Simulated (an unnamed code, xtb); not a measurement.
One start, two levels: CH6F2Si2 (intended: SMILES FC(F)([SiH3])[SiH3]), all coordinates scaled by 0.85.

```xyz
11

F      1.6289    -0.2275    -0.1969
C      0.4689    -0.3455    -0.3365
F      0.2544    -1.1601    -1.1545
Si    -0.1516     1.0411    -0.7963
Si    -0.1860    -0.7923     1.0386
H     -1.3862     0.9172    -0.9476
H      0.0775     1.9104     0.0723
H      0.3668     1.3889    -1.8789
H      0.3054    -1.8842     1.3966
H     -1.4207    -0.9205     0.8916
H      0.0430     0.0726     1.9115
```
Charge 0, spin multiplicity 1.

With GFN2-xTB in xtb the first stationary point (minimum) lies 291.7 kcal/mol below the start; the intended bonds are there; point group C2v.

Q: What does B3LYP (VWN5)/def2-TZVP, restricted as run in the unnamed code give from the same start?

A: The same connectivity: the first stationary point (minimum) lies 254.9 kcal/mol below the start; the intended bonds are there; point group C2v.
Distances (Å): F1–C2 1.398, C2–F3 1.398, C2–Si4 1.928, C2–Si5 1.928, Si4–H6 1.480, Si4–H7 1.480, Si4–H8 1.478, Si5–H9 1.478, Si5–H10 1.480, Si5–H11 1.480; angles (°): F1–C2–F3 105.9, F1–C2–Si4 107.6, F1–C2–Si5 107.6, F3–C2–Si4 107.6, F3–C2–Si5 107.6, Si4–C2–Si5 119.6, C2–Si4–H6 108.3, C2–Si4–H7 108.3, C2–Si4–H8 108.2, H6–Si4–H7 109.9, H6–Si4–H8 111.0, H7–Si4–H8 111.0, C2–Si5–H9 108.2, C2–Si5–H10 108.3 (the first ones only).  Bonds are judged by distance (1.2 times the sum of covalent radii, 1.32 for bridging hydrogen, 1.5 where pieces are held stiffly; atoms across a flat four-ring of two O, N, S or halogen bridges, and doubly bridged s-block atoms, are not joined).
